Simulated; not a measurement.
Rn VI, 81 electrons, occupied as [Hg] 6p1. Calculated with a radial shooting solver on a logarithmic mesh with Libxc functionals: Dirac Kohn-Sham, PBEsol, spin-unpolarised, spherical densities, finite nucleus; open shells are shared between the two j in proportion to 2j + 1; Fermi nuclear charge, rms radius 5.6915 fm.

Normalised radial functions P(r) = r R(r) (large component), r in bohr:

```
   r/bohr * 5d5/2 (the largest magnitude, 1.05, reaches the edge; | marks zero)
 0.001633                             *
 0.002196                             *
 0.002952                             *
 0.003969                             *
 0.005336                             *
 0.007174                             *
 0.009645                             *
  0.01297                             *
  0.01743                             |*
  0.02344                             |*
  0.03151                             |  *
  0.04237                             |   *
  0.05696                             |      *
  0.07659                             |         *
    0.103                             |         *
   0.1384                             |     *
   0.1861                           * |
   0.2502                 *           |
   0.3338              *              |
   0.4487                         *   |
   0.6033                             |            *
   0.8111                             |                          *
    1.091                             |                          *
    1.466                             |                 *
    1.971                             |       *
     2.65                             | *
    3.563                             *
    4.791                             *
    6.441                             *
```

5d5/2: eigenvalue -100.17 eV, 2 radial nodes at r = 0.174, 0.485 bohr, <r> = 1.07 bohr, 90 % of the charge inside 1.58 bohr.

Time and hardware: the run behind this took 0.18 s (wall time) on one thread (processor not recorded).
